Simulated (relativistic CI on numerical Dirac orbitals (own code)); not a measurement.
**Inner-shell lines of Ts CXV**

Computed by Dirac-Coulomb-Breit CI, orbitals from a KLI potential per configuration, QED by a radiative potential, valence Slater integrals scaled by 0.9 (own radial code, finite nucleus).

Configurations in the expansion: 1s²2s, 1s2s2p, 1s2s3p, 1s2p², 1s2p3p, 1s²2p. Levels of other configurations are missing.

The table holds the strongest lines. The upper levels have an inner-shell vacancy. Auger decay, open to those above the ionisation limit, is not computed, and radiative decays to configurations outside the model are missing too. Absolute energies can be off by a few tenths of a per cent, and at this charge the scaling can make term splittings too narrow, so close lines can change order. LS names give the leading component, which can be well under half, for lower levels too. Brackets number the levels in order of energy.

| λ (Å) | Upper | Lower | A (s⁻¹) | gA (s⁻¹) |
| --- | --- | --- | --- | --- |
| 0.0715628 | 1s2s2p ⁴P°3/2 [4] | 1s²2s ²S1/2 [1] | 7.87e+16 | 3.15e+17 |
| 0.0715246 | 1s2p² ⁴P1/2 [6] | 1s²2p ²P°1/2 [2] | 1.22e+17 | 2.44e+17 |
| 0.0714838 | 1s2s2p ⁴P°1/2 [5] | 1s²2s ²S1/2 [1] | 4.91e+16 | 9.82e+16 |
| 0.0714591 | 1s2p² ²D5/2 [8] | 1s²2p ²P°3/2 [3] | 8.07e+16 | 4.84e+17 |
| 0.0714421 | 1s2p² ⁴P3/2 [10] | 1s²2p ²P°3/2 [3] | 8.11e+16 | 3.24e+17 |
| 0.0714295 | 1s2p² ²P1/2 [11] | 1s²2p ²P°3/2 [3] | 8.12e+16 | 1.62e+17 |
| 0.0657239 | 1s2p² ⁴P3/2 [10] | 1s²2p ²P°1/2 [2] | 6.05e+16 | 2.42e+17 |
| 0.0657132 | 1s2p² ²P1/2 [11] | 1s²2p ²P°1/2 [2] | 1.15e+17 | 2.29e+17 |
| 0.0656236 | 1s2s2p ²P°3/2 [12] | 1s²2s ²S1/2 [1] | 8.07e+16 | 3.23e+17 |
| 0.0655995 | 1s2p² ²D3/2 [14] | 1s²2p ²P°1/2 [2] | 5.43e+16 | 2.17e+17 |
| 0.0655903 | 1s2s2p ²P°1/2 [13] | 1s²2s ²S1/2 [1] | 1.11e+17 | 2.21e+17 |
| 0.065542 | 1s2p² ⁴P5/2 [16] | 1s²2p ²P°3/2 [3] | 2.89e+16 | 1.73e+17 |
| 0.0655105 | 1s2p² ²P3/2 [17] | 1s²2p ²P°3/2 [3] | 1.72e+17 | 6.89e+17 |
| 0.0654857 | 1s2p² ²S1/2 [18] | 1s²2p ²P°3/2 [3] | 8.63e+16 | 1.73e+17 |
| 0.0654534 | 1s2s2p ²P°3/2 [15] | 1s²2s ²S1/2 [1] | 3.35e+16 | 1.34e+17 |
| 0.0588758 | 1s2p3p ²D5/2 [33] | 1s²2p ²P°3/2 [3] | 1.36e+16 | 8.16e+16 |
| 0.0577745 | 1s2p3p ²D3/2 [26] | 1s²2p ²P°1/2 [2] | 2.09e+16 | 8.38e+16 |
| 0.0576839 | 1s2s3p ²P°3/2 [29] | 1s²2s ²S1/2 [1] | 2.13e+16 | 8.54e+16 |
| 0.0576024 | 1s2p3p ⁴P5/2 [40] | 1s²2p ²P°3/2 [3] | 2.24e+16 | 1.35e+17 |
| 0.0575822 | 1s2p3p ²P3/2 [42] | 1s²2p ²P°3/2 [3] | 1.98e+16 | 7.91e+16 |

The calculation behind this took 0.29 s on one thread (processor not recorded).
